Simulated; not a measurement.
Reactions of `[GeH3][SiH2][SiH2][SiH2][GeH3]`.

Calculated with an electronic-structure code (gas phase, PBE0-D4/def2-TZVP geometries, no zero-point term in ΔE). CCSD(T)/CBS adds triple-zeta CCSD(T) − MP2 to the extrapolated MP2 energy (def2 sets, frozen cores). This one scheme is used for every species. Functionals use def2-TZVPP. B3LYP here is the variant with VWN-RPA as its local correlation; programs differ in this. For Ge outer-core shells are correlated without core-valence functions, which leaves a few kJ/mol of doubt a bond. Scalar relativity is left out up to krypton. One conformer a species, not always the lowest.

| reaction | HF/CBS(def2) (kJ/mol) | CCSD/CBS(def2) (kJ/mol) | B3LYP-D4 (kJ/mol) |
| --- | --- | --- | --- |
| `[GeH3][SiH2][SiH2][SiH2][GeH3]` + `ClCCl` → `Cl[SiH2][SiH2][GeH3]` + `ClC[SiH2][GeH3]` | -162 | -142 | -133 |
| `[GeH3][SiH2][SiH2][SiH2][GeH3]` + `OF` → `F[SiH2][GeH3]` + `O[SiH2][SiH2][GeH3]` | -676 | -619 | -585 |
| `[GeH3][SiH2][SiH2][SiH2][GeH3]` + `CN[SiH2]F` → `C[N]([GeH3])[SiH2]F` + `[SiH3][SiH2][SiH2][GeH3]` | 4 | 18 | 22 |
| `[GeH3][SiH2][SiH2][SiH2][GeH3]` + `CN[SiH3]` → `C[N]([SiH3])[GeH3]` + `[SiH3][SiH2][SiH2][GeH3]` | 3 | 16 | 21 |
| `[GeH3][SiH2][SiH2][SiH2][GeH3]` + acetic acid → `CC(=O)[O][GeH3]` + `[SiH3][SiH2][SiH2][GeH3]` | -33 | -7 | -6 |
| `[GeH3][SiH2][SiH2][SiH2][GeH3]` + `S[SiH2]Cl` → `Cl[SiH2][SiH2][GeH3]` + `S[SiH2][SiH2][GeH3]` | 7 | 15 | 15 |
| `[GeH3][SiH2][SiH2][SiH2][GeH3]` + H–F → `[F][GeH3]` + `[SiH3][SiH2][SiH2][GeH3]` | -72 | -25 | -31 |
| `[GeH3][SiH2][SiH2][SiH2][GeH3]` + `FBC[SiH3]` → `FB[CH2][GeH3]` + `[SiH3][SiH2][SiH2][SiH2][GeH3]` | 26 | 25 | 26 |
| `[GeH3][SiH2][SiH2][SiH2][GeH3]` + `CB(C)[SiH3]` → `C[B](C)[GeH3]` + `[SiH3][SiH2][SiH2][SiH2][GeH3]` | 5 | 1 | 3 |
| `[GeH3][SiH2][SiH2][SiH2][GeH3]` + `O[SiH2]S[SiH3]` → `[SiH3][SiH2][SiH2][SiH2][GeH3]` + `O[SiH2][S][GeH3]` | 25 | 31 | 29 |

**Question.** Give the CCSD(T)/CBS values in the same order. (Estimate.)

**Answer.** The program gave: -137, -605, 18, 17, -5, 16, -20, 25, 1, 31 kJ/mol.

Largest T1 diagnostic: 0.015, for `CC(=O)O`.

Wall times of runs on species here (2 to 17 atoms): PBE0-D4/def2-TZVPP single point (25 runs), 0.15 to 20 s each on 2 to 8 threads, plus one NVIDIA H100 GPU for 3 of the runs; PBE0-D4/def2-TZVP vibrational analysis (17 runs), 1.2 s to 9.5 min each on 2 to 8 threads, plus one NVIDIA H100 GPU for one of the runs. They ran on various AMD EPYC and Arm Neoverse processors (where recorded). Some hosts and some GPUs were shared, and the program was a development build.
